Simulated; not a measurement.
The same hydrolysis along the group C, Si, Sn.

Computed with an electronic-structure code on PBE0-D4/def2-TZVP structures; ΔE is electronic, products minus reactants. CCSD(T)/CBS adds triple-zeta CCSD(T) − MP2 to the extrapolated MP2 energy (def2 sets, frozen cores). This one scheme is used for every species. Functionals use def2-TZVPP. Elements past krypton have def2 core potentials. For Sn outer-core shells are correlated without core-valence functions, which leaves a few kJ/mol of doubt a bond. One conformer a species, not always the lowest.

| reaction | PBE0-D4 (kJ/mol) | B2PLYP (kJ/mol) | CCSD(T)/CBS(def2) (kJ/mol) |
| --- | --- | --- | --- |
| `OC(O)(F)Cl` + H₂O → `OC(O)(O)F` + HCl | -39 | -41 | -37 |
| `O[Si](O)(F)Cl` + H₂O → `O[Si](O)(O)F` + HCl | -10 | -19 | -14 |
| `[OH][Sn]([OH])([F])[Cl]` + H₂O → `[OH][Sn]([OH])([OH])[F]` + HCl | 65 | 58 | 61 |

Largest T1 diagnostic: 0.015, for `[OH][Sn]([OH])([OH])[F]`.

Wall times of runs on species here: PBE0-D4/def2-TZVP vibrational analysis (7 runs), 0.8 s to 2.8 min each. They ran on 2 to 4 threads of various Arm Neoverse and Intel Xeon processors (where recorded). Some shared hosts; development build.
